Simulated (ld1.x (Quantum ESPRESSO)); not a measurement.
**Tc: RRKJ pseudisation with LDA (PZ), scalar-relativistic reference atom.**

Tc, norm-conserving RRKJ (Kleinman–Bylander form), made with ld1.x (Quantum ESPRESSO) 7.5 (LDA (PZ), scalar-relativistic). Core [Ar] 3d10, reference 4s2 4p6 4d5 5s2 5p0. Waves: 4s (bound): rc 1.50 bohr; 4d (bound): rc 1.25 bohr; 4p (bound): rc 2.05 bohr. Local part: the p channel. Core correction: a·sin(br)/r model core, default radius (core density twice the valence density). rho0 = 0.005.

Occupied shells without a wave of their own: 5s. They enter only through the test configuration that unscreens the potential, and ld1.x also counts them in the model core charge.

All-electron outer shells of the reference configuration (LDA (PZ), scalar-relativistic, ld1.x):

```
shell  level (eV)  outermost node (bohr)  outermost maximum (bohr)
   3p     -415.60                   0.16                      0.36
   3d     -250.19                      –                      0.31
   4s      -73.39                   0.50                      0.95
   4p      -45.40                   0.51                      1.03
   4d       -6.81                   0.50                      1.27
   5s       -5.27                   1.28                      2.72
   5p       -1.53                   1.45                      3.63
```

Does the generator finish with these settings?

Yes, a potential is produced.

Estimate the cutoffs (Ry, on a coarse ladder) from which the occupation-weighted sum of valence levels, in a spherical-Bessel basis at the reference potential, stays within 10 and 1 mRy of its value at 400 Ry.

70 Ry and 120 Ry.

What does a ghost test show?

No extra level below or beside the all-electron valence levels (s, d, p, f tested).

Tests: 4s2 4p6 4d5 5s1 5p0; 4s2 4p6 4d5 5s0 5p0; 4s2 4p6 4d4 5s0 5p0; 4s2 4p6 4d6 5s1 5p0; 4s2 4p6 4d5.5 5s1.5 5p0; 4s2 4p5 4d5 5s2 5p0; 4s2 4p6 4d5 5s0 5p2. Which has the largest error in its energy relative to the reference configuration, and how large is it?

4s2 4p6 4d4 5s0 5p0, with -1908 meV (all-electron minus pseudo) on +52.56 eV.

ld1.x takes every shell without a wave as core, so the model core holds the 5s electrons as well and exchange and correlation see them twice. This cancels in the reference configuration, but the file is broken for other ones, and its errors say nothing about a proper core correction.

Run time: the run behind this needed 1.6 s of wall time on one thread (processor not recorded).
